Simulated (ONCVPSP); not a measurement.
**Debugging a pseudopotential input (plutonium (Pu), ONCVPSP 4.0.1)**

Command:

```bash
oncvpspr.x < Pu.dat > Pu.out
```

Input:

```
# ATOM AND REFERENCE CONFIGURATION
# atsym  z   nc   nv     iexc    psfile
  Pu 94.00   13    5  -001012      upf
#
#   n    l    f
    1    0    2.00
    2    0    2.00
    2    1    6.00
    3    0    2.00
    3    1    6.00
    3    2   10.00
    4    0    2.00
    4    1    6.00
    4    2   10.00
    4    3   14.00
    5    0    2.00
    5    1    6.00
    5    2   10.00
    5    3    6.00
    6    0    2.00
    6    1    6.00
    6    2    0.50
    7    0    1.50
#
# PSEUDOPOTENTIAL AND OPTIMIZATION
# lmax
    3
#
#   l,   rc,      ep,       ncon, nbas, qcut
    0    2.70    0.00    4    8    4.90
    1    3.00    0.00    4    7    4.40
    2    4.00    0.00    4    9    4.70
    3    1.15    0.00    5    8   10.80
#
# LOCAL POTENTIAL
# lloc, lpopt,  rc(5),   dvloc0
    2    5    0.75    0.00
#
# VANDERBILT-KLEINMAN-BYLANDER PROJECTORs
# l, nproj, debl
    0    2    0.60
    1    2    0.90
    2    3    0.90
    3    2    2.00
#
# MODEL CORE CHARGE
# icmod, fcfact, rcfact
    3    5.50    1.75
#
# LOG DERIVATIVE ANALYSIS
# epsh1, epsh2, depsh
   -3.00    5.00    0.02
#
# OUTPUT GRID
# rlmax, drl
    6.00    0.01
#
# TEST CONFIGURATIONS
# ncnf
    4
# nvcnf
#   n    l    f
    5
    5    3    6.00
    6    0    2.00
    6    1    6.00
    6    2    0.00
    7    0    2.00
#
    5
    5    3    6.00
    6    0    2.00
    6    1    6.00
    6    2    0.00
    7    0    1.00
#
    5
    5    3    6.00
    6    0    2.00
    6    1    6.00
    6    2    0.00
    7    0    0.00
#
    5
    5    3    6.00
    6    0    2.00
    6    1    5.00
    6    2    0.00
    7    0    2.00
#
```

This is an input that runs to its end, with one change: lloc set to 2. The unchanged file is no sound one. Note: ghosts flagged at negative energy: s at -715.2 eV, s at -30.6 eV, p3/2 at -451.4 eV, d5/2 at -160.1 eV, p1/2 at -379.9 eV and 1 more; GHOST(+) flagged for p3/2 at 68.5 eV. A true bound ghost makes a file unfit for plane-wave use.

**Question.** How does the run end?

**Answer.** The program refuses the input: "test_data: rc < rc(lloc) for l = 0. Not allowed.".

```
ONCVPSP  (Optimized Norm-Conservinng Vanderbilt PSeudopotential)
relativistic version 4.0.1

test_data: rc < rc(lloc) for l = 0.  Not allowed.
test_data: rc < rc(lloc) for l = 1.  Not allowed.
test_data: rc < rc(lloc) for l = 3.  Not allowed.
ERROR: test_data found   3 ERROR; stopping
```
